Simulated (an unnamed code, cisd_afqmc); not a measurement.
Species: BeSiOH$_{4}$, charge 0, singlet. BeSiOH4 (SMILES [OH][Be][SiH3]).
B3LYP-D3(BJ)/def2-TZVP minimum from the unnamed code:
```
Be
O 1 1.4036
H 2 0.9522 1 138.26
Si 1 2.1761 3 166.12 2 -179.83
H 4 1.4878 1 112.10 3 171.52
H 4 1.4880 5 106.75 1 -123.19
H 4 1.4881 5 106.72 6 -113.75
```

Total energies in def2-SVP, 16 correlated electrons, 7 frozen orbitals. UHF or UKS for unpaired electrons; spin-orbit terms are left out. Cores are frozen in correlated methods. No relativity. AFQMC is phaseless with a CISD trial state; ± is one standard error, without the phaseless bias. Outlying blocks are dropped, and bars are widened where a walk drifts. Over all cases where full CI ran beside it in this data, AFQMC minus full CI had a median of +0.1 mEh and passed +0.4 mEh in a tenth of the cases.

```json
[
 {"method": "HF", "program": "unnamed code", "energy (Eh)": "-380.64233", "minus CCSDT(Q) (mEh)": "364.79"},
 {"method": "MP2", "program": "unnamed code", "energy (Eh)": "-380.96475", "minus CCSDT(Q) (mEh)": "42.37"},
 {"method": "CCSD", "program": "unnamed code", "energy (Eh)": "-380.99821", "minus CCSDT(Q) (mEh)": "8.91"},
 {"method": "CCSD(T)", "program": "unnamed code", "energy (Eh)": "-381.00545", "minus CCSDT(Q) (mEh)": "1.67"},
 {"method": "CCSDT(Q)", "program": "unnamed code", "energy (Eh)": "-381.00712", "minus CCSDT(Q) (mEh)": "0.00"},
 {"method": "AFQMC/CISD", "program": "cisd_afqmc", "energy (Eh)": "-381.0062 ± 0.0004", "minus CCSDT(Q) (mEh)": "0.9 ± 0.4"}
]
```

Rough core times of the unnamed code's runs on a shared machine: CCSD(T) under 20 s, CCSDT(Q) 2 min.
